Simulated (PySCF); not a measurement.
Correlation energy of Zn⁺ (zinc, charge +1)

[Ar] 3d10 4d1, 2D determinant (an excited configuration). Calculation: PySCF 2.14, in aug-cc-pVDZ-DK; scalar relativity by spin-free X2C-1e. Frozen: [Ar]; 11 electrons correlated.

```json
{"level": "CCSD", "correlation energy (mhartree)": "-348.95"}
{"level": "(T)", "correlation energy (mhartree)": "-7.28"}
{"level": "CCSD(T)", "correlation energy (mhartree)": "-356.23"}
```

Diagnostics: T1 = 0.0086, D1 = 0.0154, largest double amplitude 0.074.

The outer electron is Rydberg-like, and this basis confines it to a smaller radius and binds it less than a complete one would.

Cost of the coupled-cluster step: about 20 core-seconds, for 11 correlated electrons.
